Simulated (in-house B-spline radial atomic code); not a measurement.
# The thorium ion Th⁵⁴⁺: [Ar] 3d10 4s2 4p6

Computed with a B-spline radial code for spherical atoms: Dirac-Kohn-Sham PBE, spherical fractional occupations, Fermi nucleus of rms radius 5.7848 fm.

Effective charges: Z_r = [3n² - l(l+1)]/(2<r>) from the radius, Z_e = n√(-2ε) from the energy, and Slater's rules. Values are occupation-weighted means over j. An effective charge above Z reflects the relativistic contraction of the inner shells.

```json
{"shell": "1s", "electrons": "2", "ε (eV)": "-112630", "<r> (bohr)": "0.01411", "Z_r": "106.33", "Z_e": "90.98", "Slater": "89.70"}
{"shell": "2s", "electrons": "2", "ε (eV)": "-23268", "<r> (bohr)": "0.05841", "Z_r": "102.72", "Z_e": "82.71", "Slater": "85.85"}
{"shell": "2p", "electrons": "6", "ε (eV)": "-20261", "<r> (bohr)": "0.05402", "Z_r": "92.56", "Z_e": "77.18", "Slater": "85.85"}
{"shell": "3s", "electrons": "2", "ε (eV)": "-7922.5", "<r> (bohr)": "0.1501", "Z_r": "89.96", "Z_e": "72.39", "Slater": "78.75"}
{"shell": "3p", "electrons": "6", "ε (eV)": "-7060.6", "<r> (bohr)": "0.1522", "Z_r": "82.15", "Z_e": "68.34", "Slater": "78.75"}
{"shell": "3d", "electrons": "10", "ε (eV)": "-6188", "<r> (bohr)": "0.1389", "Z_r": "75.58", "Z_e": "63.98", "Slater": "68.85"}
{"shell": "4s", "electrons": "2", "ε (eV)": "-3759.3", "<r> (bohr)": "0.3008", "Z_r": "79.79", "Z_e": "66.49", "Slater": "62.25"}
{"shell": "4p", "electrons": "6", "ε (eV)": "-3436", "<r> (bohr)": "0.312", "Z_r": "73.72", "Z_e": "63.57", "Slater": "62.25"}
```

The least bound orbital is 4p3/2 at -3345 eV, and it is also the most diffuse (<r> = 0.3202 bohr).

Spin-orbit splittings of the orbital energies (j = l + 1/2 above j = l - 1/2 when positive): 2p 3438 eV, 3p 814.7 eV, 3d 169.3 eV, 4p 272.6 eV.

For the 1s electron the small component carries 12.1 % of the norm, the zero-frequency Breit interaction raises the level by 474.7 eV, self-energy by 320.6 eV, and vacuum polarisation lowers it by 77.42 eV.

Run time: the run behind this took 1 s of wall time on one thread (processor not recorded).
